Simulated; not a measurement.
Values are calculated unless marked as measured or tabulated.
Species: Cf I. Configuration: [Rn] 5f10 7s2. Code: a radial shooting solver on a logarithmic mesh with Libxc functionals. Model: Dirac Kohn-Sham, PBEsol, spin-unpolarised, spherical densities, finite nucleus; open shells are shared between the two j in proportion to 2j + 1; Fermi nuclear charge, rms radius 5.84 fm (estimated from 0.836 A^(1/3) + 0.57 fm).

Normalised radial functions P(r) = r R(r) (large component), r in bohr:

```
   r/bohr * 6s1/2, o 7s1/2, + 6d3/2 (the largest magnitude, 0.885, reaches the edge; | marks zero, & curves that meet)
 0.001393                             +o *
 0.002288                             +o  *
 0.003787                             +o  *
 0.006219                             +o  *
  0.01021                             +o*
   0.0169                           *o+
  0.02776                       *   o |+
  0.04558                         *  o| +
  0.07546                             | o+  *
   0.1239                             |+o   *
   0.2051                 *       +o  |
   0.3368                           + |o *
   0.5531                             |   o +        *
   0.9156     *                o      +
    1.503  *             +           o|
    2.469             +         *     |             o
    4.087                +            *               o
    6.711                       +     *     o
    11.11                           + *o
    18.24                             &
```

6s1/2: eigenvalue -55.850 eV, 5 radial nodes at r = 0.0137, 0.0572, 0.147, 0.323, 0.690 bohr, <r> = 1.31 bohr, 90 % of the charge inside 1.86 bohr. 7s1/2: eigenvalue -4.012 eV, 6 radial nodes at r = 0.0137, 0.0572, 0.147, 0.321, 0.673, 1.57 bohr, <r> = 3.92 bohr, 90 % of the charge inside 5.81 bohr. 6d3/2 (empty): eigenvalue -1.080 eV, 3 radial nodes at r = 0.139, 0.367, 0.926 bohr, <r> = 3.59 bohr, 90 % of the charge inside 6.05 bohr.

Run time: the run behind this took 0.22 s (wall time) on one thread (processor not recorded).
